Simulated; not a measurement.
One group Y is varied and pulled off as a radical: Y-SnCl3. Isolated molecules, 0 K electronic values unless said otherwise. Each species was relaxed from one start; no search for lower structures was made at this level. In the def2 sets, heavy atoms carry core potentials. Strings in code marks are SMILES.

The vertical ionisation energy (Delta-SCF) from two functionals at the same geometries (PBE0-D3(BJ)/def2-SVP), both: PBE-D3(BJ)/def2-TZVP and B3LYP-D3(BJ)/def2-TZVP. B3LYP has the VWN-RPA correlation part, as in Gaussian.

```
species                                                                    B3LYP-D3(BJ)/def2-TZVP (eV)
-------------------------------------------------------------------------  ---------------------------
Y = methyl (`[CH3][Sn]([Cl])([Cl])[Cl]`)                                                         10.78
Y = isopropyl (`C[CH]([Sn]([Cl])([Cl])[Cl])C`)                                                   10.00
Y = vinyl                                                                                        10.69
Y = benzyl (`c1ccc(cc1)[CH2][Sn]([Cl])([Cl])[Cl]` (Sn–C–C–C torsion 89°))                         8.80
Y = 2,2,2-trifluoroethyl                                                                         11.06
Y = but-3-enyl                                                                                    9.65
```

Q: What does PBE-D3(BJ)/def2-TZVP give for each?

A: 
- Y = methyl (`[CH3][Sn]([Cl])([Cl])[Cl]`): 10.33
- Y = isopropyl (`C[CH]([Sn]([Cl])([Cl])[Cl])C`): 9.63
- Y = vinyl: 10.22
- Y = benzyl (`c1ccc(cc1)[CH2][Sn]([Cl])([Cl])[Cl]` (Sn–C–C–C torsion 89°)): 8.65
- Y = 2,2,2-trifluoroethyl: 10.54
- Y = but-3-enyl: 9.30
Over these rows, drawn at random from the members with no instability flagged (it was tested for open shells, ions and some series alone), PBE minus B3LYP-D3(BJ): mean -0.38 eV, from -0.52 eV to -0.15 eV.
